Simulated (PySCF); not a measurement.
Intended: CH3F2Ga, singlet, at a GFN2-xTB geometry (such geometries of metal compounds can be far from the true shape), PySCF with CASSCF(4,3)/STO-3G.

Here is a job for PySCF.
```python
from pyscf import gto, scf, mcscf
import numpy

mol = gto.Mole()
mol.atom = '''
    Ga   -0.014165    0.009395   -0.010680
    F    -1.590638   -0.719744   -0.242149
    F     0.045749    1.571099   -0.802837
    C     1.506782   -0.836218    1.023645
    H     1.877832   -0.114101    1.747294
    H     2.301201   -1.097239    0.327968
    H     1.123387   -1.724797    1.518821
'''
mol.basis = 'sto-3g'
mol.charge = 0
mol.spin = 0
mol.verbose = 4
mol.build()

mf = scf.RHF(mol)
mf.kernel()
mc = mcscf.CASSCF(mf, 3, 4)
mc.fix_spin_(ss=0.0)
mc.max_cycle_macro = 1
mc.kernel()
occ = numpy.linalg.eigvalsh(mc.fcisolver.make_rdm1(mc.ci, mc.ncas, mc.nelecas))[::-1]
ss = mc.fcisolver.spin_square(mc.ci, mc.ncas, mc.nelecas)[0]
print('natural occupations', occ.round(4), ' <S^2>', round(ss, 4))
```

The log (banner, timings and long lists left out):

```
******** <class 'pyscf.mcscf.mc1step.CASSCF'> ********
CAS (2e+2e, 3o), ncore = 27, nvir = 6
max_cycle_macro = 1
max_cycle_micro = 4
conv_tol = 1e-07
conv_tol_grad = None
orbital rotation max_stepsize = 0.02
orbital rotation threshold for CI restart = 0.01
augmented hessian ah_max_cycle = 30
augmented hessian ah_conv_tol = 1e-12
augmented hessian ah_linear dependence = 1e-14
augmented hessian ah_level shift = 1e-08
augmented hessian ah_start_tol = 2.5
augmented hessian ah_start_cycle = 3
augmented hessian ah_grad_trust_region = 3
kf_trust_region = 3
kf_interval = 4
ci_response_space = 4
ci_grad_trust_region = 3
with_dep4 0
natorb = False
canonicalization = True
sorting_mo_energy = False
ao2mo_level = 2
internal_rotation = False
******** <class 'pyscf.fci.addons.SpinPenaltyFCISolver'> ********
max. cycles = 50
conv_tol = 1e-08
davidson only = True
linear dependence = 1e-12
level shift = 0.001
max iter space = 12
nroots = 1
pspace_size = 400
spin = None
CASCI E = -2136.11593009610  S^2 = 0.0000000
Set conv_tol_grad to 0.000316228
macro iter   1 (  7 JK    2 micro), CASSCF E = -2136.11596181593  dE = -3.17198242e-05  S^2 = 0.0000000
               |grad[o]|=0.000298  |grad[c]|=0.00347  |ddm|=0.000194  |maxRot[o]|=0.0427
1-step CASSCF not converged,   1 macro (  7 JK   2 micro) steps
CASSCF canonicalization
Density matrix diagonal elements [1.99982405e+00 1.99995593e+00 2.20018754e-04]
CASSCF energy = -2136.11596181593
CASCI E = -2136.11596181593  E(CI) = -7.13534241590605  S^2 = 0.0000000
natural occupations [2.0000e+00 1.9998e+00 2.0000e-04]  <S^2> 0.0
```

Why isn't this the intended calculation, and what should change?

max_cycle_macro is too small. The run doesn't converge: `1-step CASSCF not converged,   1 macro (  7 JK   2 micro) steps`. Mend: leave the default.
```diff
 mc.fix_spin_(ss=0.0)
-mc.max_cycle_macro = 1
 mc.kernel()
```
The mended run converges to -2136.11801 Eh.
